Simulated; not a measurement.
`C=C[SiH](F)F` + HCl → `F[SiH](F)Cl` + `C=C`  (ligand exchange at the Si–C bond)

Isolated molecules relaxed with PBE0-D4/def2-TZVP; ΔE leaves out vibrations. CCSD(T)/CBS is the MP2 limit (def2-TZVPP, def2-QZVPP) plus CCSD(T) − MP2 in def2-TZVPP, frozen cores. This one scheme is used for every species. Functionals use def2-TZVPP. B3LYP here is the variant with VWN-RPA as its local correlation; programs differ in this. Each species was taken in one conformer, which may not be the lowest.

Problem. Is it downhill or uphill in electronic energy at CCSD(T)/CBS, and by how much? (Estimate.)

Solution. The calculation gave: Downhill: ΔE = -93.8 kJ/mol.

Problem. What do these levels give: revPBE-D4, BHLYP-D4, ωB97M-V, BLYP, B3LYP, CCSD/def2-TZVPP? (An estimate is asked.)

Solution. The calculation gave: revPBE-D4 -89.7, BHLYP-D4 -95.6, ωB97M-V -94.9, BLYP -95.2, B3LYP -96.0, CCSD/def2-TZVPP -91.8 kJ/mol.

Largest T1 diagnostic among the species: 0.012.

Leaving LDA and LC-ωPBE aside and taking each functional with its dispersion term where it has one, the values, not all of them listed here, spread over 8.3 kJ/mol, from B97M-V to revPBE-D4. LDA lies +4.2 kJ/mol from PBE without D4. In def2-TZVPP, CCSD(T) changes the Hartree–Fock value by +10.6 kJ/mol (the triples alone add +0.8 kJ/mol) and MP2 changes it by +6.7 kJ/mol. The D4 term adds +3.3 kJ/mol with B3LYP and +2.0 kJ/mol with PBE0; it sums over pairs of atoms, weighted by their polarisabilities, and B3LYP, whose exchange is more repulsive, gets the larger term.

Wall-clock times of runs on species here (2 to 9 atoms): LC-wPBE/def2-TZVPP single point, 0.65 s; BHLYP-D4/def2-TZVPP single point (4 runs), 0.25 to 4.9 s each; wB97M-V/def2-TZVPP single point (4 runs), 0.8 to 19 s each; PBE0-D4/def2-TZVP vibrational analysis (4 runs), 1.5 s to 3.5 min each. They ran on 2 threads of AMD EPYC 7R13 (where recorded). Some hosts were shared with other jobs. The program was a development build.
